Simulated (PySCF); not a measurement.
Compound: C4H9ClSi.
Atom-mapped SMILES: `[SiH3:1][C@H:2]1[CH2:3][C@H:4]([Cl:5])[CH2:6]1`

Structure used (GFN2-xTB), in Å, numbered top down from 1:
```xyz
15
C4H9ClSi angstrom
Si    -2.003   -0.201    0.153
C     -0.336    0.688   -0.051
C      0.723    0.316    1.008
C      1.400   -0.571   -0.036
Cl     3.168   -0.418   -0.169
C      0.581    0.094   -1.140
H     -1.767   -1.639    0.291
H     -2.814    0.057   -1.037
H     -2.658    0.313    1.356
H     -0.483    1.765   -0.152
H      1.347    1.159    1.299
H      0.376   -0.193    1.905
H      1.188   -1.633    0.087
H      0.125   -0.581   -1.862
H      1.149    0.853   -1.675
```

NICS = −σ at a ghost point: NICS(0) at the centroid of the ring atoms, NICS(1) 1 Å to either side along the normal of their mean plane, zz for the tensor component along that normal. Level: GIAO PBE0/pcSseg-1 (PySCF, non-relativistic, gas phase) on the GFN2-xTB geometry, one conformer.

Ring bond lengths (Å), with Mayer bond orders in brackets: C2–C3 1.543 (1.01), C3–C4 1.528 (0.97), C4–C6 1.528 (0.97), C6–C2 1.542 (1.01).

Q: Give the NICS values of each ring in ppm.

A: 
| ring | type | NICS(0) | NICS(1), two faces | NICS(1)zz, two faces | rms pucker (Å) | centre to ring atoms, mean (Å) |
| --- | --- | --- | --- | --- | --- | --- |
| C2–C3–C4–C6 | 4-membered carbocycle; formal bonds all single | -1.6 | 0.3 / -1.9 | 5.2 / 0.4 | 0.10 | 1.08 |

Q: What can be read from them?

A: 
- C2–C3–C4–C6: mean NICS(1)zz 2.8 ppm, near zero. C2, C3, C4, C6 have four or more neighbours; no verdict on aromaticity is drawn. The two faces differ by 4.8 ppm, so no symmetry operation interchanges them.

Q: At the second NICS(1) probe listed for ring C2–C3–C4–C6, 1 Å off the ring, how large is the induced field along the normal in 14.1 T applied along it?

A: NICSzz × B0 = 0.4 ppm × 14.1 T = 6 μT, along the applied field.

Q: List the ring angles and the Hirshfeld charges of the ring atoms.

A: 
- C2–C3–C4–C6: C2 89.1° (-0.110 e), C3 88.6° (-0.075 e), C4 90.1° (+0.008 e), C6 88.6° (-0.075 e); sum 356.5° against 360° for a flat convex ring.

Time and hardware: the PBE0/pcSseg-1 NMR shielding run behind this (15 atoms in its input) needed 47 s of wall time on one thread of Arm Neoverse N1, with a peak memory of 0.74 GiB. The machine was shared, so the time is rough.
